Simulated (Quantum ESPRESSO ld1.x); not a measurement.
Species: Pa XIV. Configuration: [Xe] 4f14 5d10. Calculated with ld1.x of Quantum ESPRESSO 7.5: scalar-relativistic Kohn-Sham, LDA (Slater exchange, VWN5 correlation), spin-polarised, spherical densities, point nucleus.

Normalised radial functions P(r) = r R(r), r in bohr:

| r | 5s | 5d |
|---|---|---|
| 0.0007239 | 0.1171 | 0.0000 |
| 0.0009502 | 0.1399 | 0.0000 |
| 0.001237 | 0.1648 | 0.0000 |
| 0.001624 | 0.1929 | 0.0001 |
| 0.002132 | 0.2224 | 0.0002 |
| 0.002798 | 0.2510 | 0.0004 |
| 0.003673 | 0.2749 | 0.0008 |
| 0.004782 | 0.2880 | 0.0016 |
| 0.006277 | 0.2832 | 0.0032 |
| 0.008239 | 0.2495 | 0.0065 |
| 0.01081 | 0.1760 | 0.0129 |
| 0.0142 | 0.0558 | 0.0252 |
| 0.01863 | -0.1064 | 0.0481 |
| 0.02426 | -0.2780 | 0.0866 |
| 0.03185 | -0.4112 | 0.1511 |
| 0.0418 | -0.4147 | 0.2460 |
| 0.05487 | -0.2148 | 0.3640 |
| 0.07202 | 0.1680 | 0.4696 |
| 0.09377 | 0.5300 | 0.4899 |
| 0.1231 | 0.5727 | 0.3349 |
| 0.1616 | 0.0893 | -0.0336 |
| 0.2121 | -0.6258 | -0.4851 |
| 0.2784 | -0.8480 | -0.7091 |
| 0.3625 | -0.1860 | -0.4429 |
| 0.4758 | 0.9143 | 0.2753 |
| 0.6245 | 1.4842 | 1.0035 |
| 0.8197 | 1.1877 | 1.2616 |
| 1.076 | 0.5569 | 0.9742 |
| 1.401 | 0.1563 | 0.4953 |
| 1.839 | 0.0218 | 0.1486 |
| 2.414 | 0.0013 | 0.0234 |

5s: eigenvalue -490.49 eV, 4 radial nodes at r = 0.0157, 0.0645, 0.167, 0.380 bohr, <r> = 0.676 bohr, 90 % of the charge inside 0.953 bohr. 5d: eigenvalue -283.86 eV, 2 radial nodes at r = 0.158, 0.433 bohr, <r> = 0.868 bohr, 90 % of the charge inside 1.25 bohr.

Run time: the calculation behind this took 0.83 s of wall time on one thread (processor not recorded).
